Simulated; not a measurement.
Program: an electronic-structure code.

Input file:

```yaml
crystal:
  periodic: [false, false, false]
  atoms:
    - { symbol: Ga, position_ang: [0.02709, -0.001122, 0.136825] }
    - { symbol: H, position_ang: [0.149448, 0.8332, 1.488909] }
    - { symbol: H, position_ang: [1.319685, -0.109082, -0.788792] }
    - { symbol: H, position_ang: [-1.400073, -0.066077, -0.569065] }
    - { symbol: "N", position_ang: [0.063867, -2.014205, 0.989258] }
    - { symbol: H, position_ang: [-0.135044, -2.700135, 0.287601] }
    - { symbol: H, position_ang: [0.963455, -2.217338, 1.378984] }
    - { symbol: H, position_ang: [-0.619029, -2.103341, 1.71598] }
basis:
  gaussian: { orbitals: def2-TZVP }
hamiltonian:
  xc: hf
neb:
  order_check: false
  images: 5
  f_tol: 0.03
  max_iterations: 8
  final_atoms:
    - { symbol: H, position_ang: [-0.43544501, 0.05888644, 3.08724415] }
    - { symbol: H, position_ang: [1.14656466, -2.76376396, 0.54695045] }
    - { symbol: H, position_ang: [-0.4223055, -3.08657117, 0.19475184] }
    - { symbol: "N", position_ang: [0.30713171, -2.41357934, 0.14718895] }
    - { symbol: H, position_ang: [-1.2658575, -0.3766319, -1.19858604] }
    - { symbol: H, position_ang: [1.39430223, 0.17496706, -0.5991991] }
    - { symbol: H, position_ang: [-0.48882398, 0.79183797, 3.05900379] }
    - { symbol: Ga, position_ang: [0.13383239, -0.7632451, -0.59765405] }
  initial_path: idpp
```

Run as:

```bash
$ dft run input.yaml --threads 2 --pin off --max-ram 3072MiB --backend cpu --events-out ev --progress --plain --runs-dir out
```

Task: What does the program answer?

Result: The input was rejected before any iteration.

```
Error: 4 input errors — fix all and re-run
  1. invalid value for `neb.final_atoms`: atom 0 is H but atom 0 of crystal.atoms is Ga — the final endpoint must list the same atoms in the same order
  2. invalid value for `neb.final_atoms`: atom 3 is N but atom 3 of crystal.atoms is H — the final endpoint must list the same atoms in the same order
  3. invalid value for `neb.final_atoms`: atom 4 is H but atom 4 of crystal.atoms is N — the final endpoint must list the same atoms in the same order
  4. invalid value for `neb.final_atoms`: atom 7 is Ga but atom 7 of crystal.atoms is H — the final endpoint must list the same atoms in the same order
```

Time and hardware: the run behind this (8 atoms in its input) lasted 0.02 s of wall time on 2 threads of Intel Xeon 6975P-C (Granite Rapids). The host was shared, and the program was a development build.
